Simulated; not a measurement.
Ts, 117 electrons, occupied as [Rn] 5f14 6d10 7s2 7p5 (a chosen configuration; the ground configuration is not known). All-electron calculation, scalar-relativistic Kohn-Sham, r2SCAN, spin-polarised, spherical densities, finite nucleus; open shells are filled with parallel spins first (spin-orbit coupling, left out, can overturn this in heavy ions); meta-GGA in the generalised Kohn-Sham scheme; Fermi nuclear charge, rms radius 6.13 fm (estimated from 0.836 A^(1/3) + 0.57 fm). Program: a radial shooting solver on a logarithmic mesh with Libxc functionals.

Local quantities along the radius. ELF = 1/(1 + alpha^2) is the electron localisation function; alpha = (tau - tau_W)/tau_unif compares the Pauli kinetic energy density with that of the uniform gas (summed over spins). tau is taken from the large components.

```
   r/bohr * ELF (the largest magnitude, 1, reaches the edge; | marks zero)
0.0009489 |                                                      *
 0.001114 |                                                      *
 0.001307 |                                                      *
 0.001533 |                                                      *
 0.001785 |                                                      *
 0.002095 |                                                      *
 0.002458 |                                                      *
 0.002885 |                                                      *
 0.003386 |                                                     *
 0.003973 |                                                     *
 0.004625 |                                                    *
 0.005428 |                                                  *
  0.00637 |                                              *
 0.007475 |                                      *
 0.008772 |                            *
  0.01029 |                     *
  0.01198 |                 *
  0.01406 |                   *
   0.0165 |                        *
  0.01937 |                                *
  0.02273 |                                      *
  0.02646 |                                         *
  0.03105 |                                        *
  0.03644 |                                  *
  0.04276 |                        *
  0.05018 |                  *
  0.05888 |                     *
  0.06855 |                             *
  0.08044 |                                    *
   0.0944 |                                    *
   0.1108 |                             *
     0.13 |                   *
   0.1526 |                    *
   0.1776 |                              *
   0.2084 |                                     *
   0.2446 |                                   *
    0.287 |                        *
   0.3368 |               *
   0.3921 |                       *
   0.4601 |                                 *
     0.54 |                                  *
   0.6337 |                            *
   0.7436 |                       *
   0.8727 |                         *
    1.016 |                             *
    1.192 |                              *
    1.399 |                           *
    1.642 |                        *
    1.927 |                        *
    2.261 |                           *
    2.632 |                              *
    3.089 |                                *
    3.625 |                              *
    4.254 |                       *
    4.992 |             *
    5.858 |    *
    6.819 |*
    8.003 *
    9.391 *
```

On this mesh the ELF has minima near r = 0.012, 0.050, 0.13, 0.34, 0.74, 1.9 bohr, which separate the shells, and maxima near 0.026 (0.76), 0.094 (0.68), 0.21 (0.69), 0.54 (0.63), 1.2 (0.56), 3.1 (0.60).

Self-consistent cycle (total energy in hartree, residual of the potential): 1: -52892.30052, 2e+01; 2: -52896.46767, 1e+01; 3: -52895.88363, 2e+00; 4: -52895.56499, 3e-01; 5: -52895.69962, 2e-02; 6: -52895.71878, 2e-03; 7: -52895.71935, 3e-04; 8: -52895.71951, 6e-05; 9: -52895.71949, 5e-06; 10: -52895.71949, 2e-06.

Run time: the run behind this needed 0.43 s on one thread (processor not recorded).
